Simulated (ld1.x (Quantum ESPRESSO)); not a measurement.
## At: excitation energies, all-electron against PAW

| Item | Value |
| --- | --- |
| Element | At (Z = 85) |
| Generator | ld1.x (Quantum ESPRESSO) 7.5 |
| Type | PAW |
| Functional | PBE |
| Relativity | scalar-relativistic |
| Frozen core | [Kr] 4d10 4f14 |
| Valence charge | 25 |
| Reference configuration | 5s2 5p6 5d10 6s2 6p3 (charge +2) |
| Partial waves | 5s (bound): rcut 1.10, rcutus 1.25 bohr; 6s (bound): rcut 1.10, rcutus 1.25 bohr; 5p (bound): rcut 1.15, rcutus 1.40 bohr; 6p (bound): rcut 1.15, rcutus 1.40 bohr; 5d (bound): rcut 1.10, rcutus 1.50 bohr; 5d channel at -2.65 Ry: rcut 1.10, rcutus 1.50 bohr |
| Local potential | all-electron potential smoothed inside 1.30 bohr (lloc = -2) |
| Core correction | a·sin(br)/r model core, default radius (ld1.x builds one for every PAW set, though the input has nlcc=.false.) |
| Augmentation charge | BESSEL, radius 1.25 bohr |

Energies are relative to the spin-unpolarised reference configuration 5s2 5p6 5d10 6s2 6p3; without spin polarisation the order of configurations can differ from experiment.

```csv
valence configuration,charge,ΔE all-electron (eV),error AE − PS (meV)
5s2 5p6 5d10 6s2 6p4,+1,-18.702,+8.3
5s2 5p6 5d10 6s2 6p2,+3,27.627,-12
5s2 5p6 5d9 6s2 6p5,+1,17.183,-3.3
5s2 5p6 5d9 6s2 6p6,0,5.560,+1.8
5s2 5p6 5d10 6s2 6p1,+4,64.742,-29
5s2 5p6 5d10 6s1 6p6,0,-16.321,+16
```

(1) What are ΔE and the potential's error for 5s2 5p6 5d10 6s2 6p5?

Levels in the configuration 5s2 5p6 5d9 6s2 6p6:

```tsv
level	all-electron (eV)	pseudo (eV)
5s	-192.460	-192.479
5p	-122.347	-122.345
5d	-44.206	-44.199
6s	-21.262	-21.263
6p	-7.642	-7.641
```

## Answers

(1) ΔE = -29.187 eV all-electron; the error (AE − PS) is +13 meV.

Time and hardware: the calculation behind this took 4.3 s of wall time on one thread (processor not recorded).
